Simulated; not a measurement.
The numbers below are computed, except where a source is named.
The mean radii <r> (bohr) of the occupied orbitals of an atom or ion are listed with their occupations. Level of theory: Dirac Kohn-Sham, exchange-only B88, spin-unpolarised, spherical densities, finite nucleus; Fermi nuclear charge, rms radius of each element as measured or else 0.836 A^(1/3) + 0.57 fm (a radial shooting solver on a logarithmic mesh with Libxc functionals).

| orbital | occ. | <r> |
|---|---|---|
| 1s1/2 | 2 | 0.01344 |
| 2s1/2 | 2 | 0.05562 |
| 2p1/2 | 2 | 0.04494 |
| 2p3/2 | 4 | 0.05530 |
| 3s1/2 | 2 | 0.1448 |
| 3p1/2 | 2 | 0.1359 |
| 3p3/2 | 4 | 0.1545 |
| 3d3/2 | 4 | 0.1332 |
| 3d5/2 | 6 | 0.1387 |
| 4s1/2 | 2 | 0.3146 |
| 4p1/2 | 2 | 0.3126 |
| 4p3/2 | 4 | 0.3493 |
| 4d3/2 | 4 | 0.3456 |
| 4d5/2 | 6 | 0.3566 |
| 4f5/2 | 6 | 0.3448 |
| 4f7/2 | 8 | 0.3502 |
| 5s1/2 | 2 | 0.6538 |
| 5p1/2 | 2 | 0.6790 |
| 5p3/2 | 4 | 0.7583 |
| 5d3/2 | 4 | 0.8471 |
| 5d5/2 | 6 | 0.8752 |
| 6s1/2 | 2 | 1.437 |
| 6p1/2 | 2 | 1.598 |
| 6p3/2 | 4 | 1.819 |
| 5f5/2 | 4 | 1.348 |

Name the element and its charge. Open shells, if any, fill j = l - 1/2 first.

Answer. Z = 93, neptunium, charge +3: Np3+ in [Rn] 5f4. The 1s radius gives Z: for a bare nucleus <r> = (2 gamma + 1)/(2Z) with gamma = sqrt(1 - (Z/c)^2), 0.01327 bohr for Z = 93, and screening makes it slightly larger (0.01344 here). The occupations add up to 90, and the charge is Z minus that.

The run behind this took 0.25 s (wall time) on one thread (processor not recorded).
